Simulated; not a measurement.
**What each rung costs, and what it gives**

The pair of F⁻ (SMILES [F-], atom 1) and C₂H₆S (SMILES CSC, atoms 2–10), both closed shells, in one local arrangement (a lower one may exist), relaxed at PBE0-D4/def2-TZVPD:

| atom | x (Å) | y (Å) | z (Å) |
| --- | --- | --- | --- |
| F1 | 0.5587 | 1.1901 | -1.8387 |
| C2 | 0.8483 | 0.5749 | 0.9678 |
| S3 | 0.0776 | -1.0594 | 0.9322 |
| C4 | -0.9779 | -0.8703 | -0.5227 |
| H5 | 0.9137 | 0.9372 | -0.0833 |
| H6 | 1.8421 | 0.4647 | 1.4089 |
| H7 | 0.2642 | 1.2710 | 1.5766 |
| H8 | -0.4712 | -0.1589 | -1.2136 |
| H9 | -1.0891 | -1.8550 | -0.9834 |
| H10 | -1.9665 | -0.4942 | -0.2440 |

Interaction energies are counterpoise-corrected; the time is that of the whole pair.

Program: an electronic-structure code. Basis: as named in each row. Cores are frozen in the correlated methods. B3LYP uses VWN-RPA correlation. Extrapolation: Hartree–Fock as exp(−7.88 √X), correlation as X^−2.97.

Times are rough, for one single point on 4 threads of a shared host (Arm Neoverse V1).

The estimate by CCSD(T) at an estimated basis limit (MP2 extrapolated from triple and quadruple zeta, plus CCSD(T) − MP2 in triple zeta) is -21.57 kcal/mol.

| method | basis | time (s) | interaction energy (kcal/mol) | method less estimate |
| --- | --- | --- | --- | --- |
| HF | STO-3G | under 1 | -7.92 | 13.65 |
| PBE-D4 | STO-3G | under 1 | -10.43 | 11.14 |
| SPW92 | def2-SVP | under 1 | -32.14 | -10.57 |
| B3LYP-D4 | 6-31G | under 1 | -27.97 | -6.40 |
| PBE-D4 | def2-SVP | under 1 | -25.79 | -4.22 |
| PBE0-D4 | def2-SVP | under 1 | -25.76 | -4.20 |
| PBE-D4 | def2-TZVPPD | 2 | -22.82 | -1.25 |
| revPBE-D4 | def2-TZVPPD | 2 | -21.02 | 0.54 |
| BLYP-D4 | def2-TZVPPD | 3 | -20.92 | 0.65 |
| CCSD(T) | def2-SVP | 3 | -18.31 | 3.26 |
| wB97M-V | def2-SVP | 3 | -23.49 | -1.92 |
| HSE06-D4 | def2-TZVPPD | 3 | -22.80 | -1.23 |
| PBE0-D4 | def2-TZVPPD | 3 | -22.82 | -1.25 |
| B3LYP-D4 | def2-TZVPPD | 3 | -21.58 | -0.01 |
| r2SCAN-D4 | def2-TZVPPD | 4 | -23.55 | -1.98 |
| B2PLYP | def2-TZVPPD | 6 | -20.09 | 1.48 |
| wB97X-V | def2-TZVPPD | 8 | -21.13 | 0.44 |
| B97M-V | def2-TZVPPD | 9 | -22.25 | -0.68 |
| wB97M-V | def2-TZVPPD | 9 | -21.39 | 0.17 |
| MP2 | def2-QZVPPD | 27 | -20.64 | 0.93 |
| CCSD(T) | def2-TZVPPD | 180 | -20.26 | 1.31 |

The T1 diagnostic stays at or below 0.023.
